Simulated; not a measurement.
Reactions of C3H8BNO, SMILES `C=C(O)B(C)N`.

Computed with an electronic-structure code on PBE0-D4/def2-TZVP structures; ΔE is electronic, products minus reactants. CCSD(T)/CBS is the MP2 limit (def2-TZVPP, def2-QZVPP) plus CCSD(T) − MP2 in def2-TZVPP, frozen cores. This one scheme is used for every species. DFT in def2-TZVPP. Elements past krypton have def2 core potentials. For Ga, Te outer-core shells are correlated without core-valence functions, which leaves a few kJ/mol of doubt a bond. Scalar relativity is left out up to krypton. One conformer a species, not always the lowest.

```tsv
reaction	ωB97X-V (kJ/mol)	ωB97M-V (kJ/mol)	PBE0-D4 (kJ/mol)	HF/CBS(def2) (kJ/mol)
`C=C(O)B(C)N` + `CNC=N` → `CNB(C)N` + `C=C(O)C=N`	-88	-90	-89	-95
`C=C(O)B(C)N` + `B[TeH]` → `CB(N)[TeH]` + `BC(=C)O`	12	12	13	4
`C=C(O)B(C)N` + `C=C(F)Cl` → `CB(N)Cl` + `C=C(O)C(=C)F`	-140	-140	-142	-158
`C=C(O)B(C)N` + `[AlH2][O][SiH3]` → `CB(N)O[SiH3]` + `C=[C](O)[AlH2]`	52	52	49	54
`C=C(O)B(C)N` + `O[CH2][GaH2]` → `C[B](N)[GaH2]` + `C=C(O)CO`	6	8	1	11
`C=C(O)B(C)N` + NH₃ → `C=C(N)O` + `CBN`	30	33	30	17
`C=C(O)B(C)N` + `NC[SiH3]` → `CB(N)C[SiH3]` + `C=C(N)O`	-72	-72	-77	-74
`C=C(O)B(C)N` + `COC=N` → `COB(C)N` + `C=C(O)C=N`	-113	-115	-117	-124
`C=C(O)B(C)N` + H–F → `C=C(O)F` + `CBN`	50	54	57	34
```

Give the CCSD(T)/CBS values in the same order. (An estimate is asked.)

The calculation gave: -93, 12, -142, 55, 8, 43, -66, -120, 73 kJ/mol.

Largest T1 diagnostic: 0.015, for `B[TeH]`.

Wall-clock times of runs on species here (2 to 15 atoms): PBE0-D4/def2-TZVPP single point (25 runs), 0.15 to 15 s each; PBE0-D4/def2-TZVP vibrational analysis (19 runs), 1.2 s to 6.5 min each. They ran on 2 to 4 threads of various AMD EPYC, Arm Neoverse and Intel Xeon processors (where recorded). Some hosts were shared, and the program was a development build.
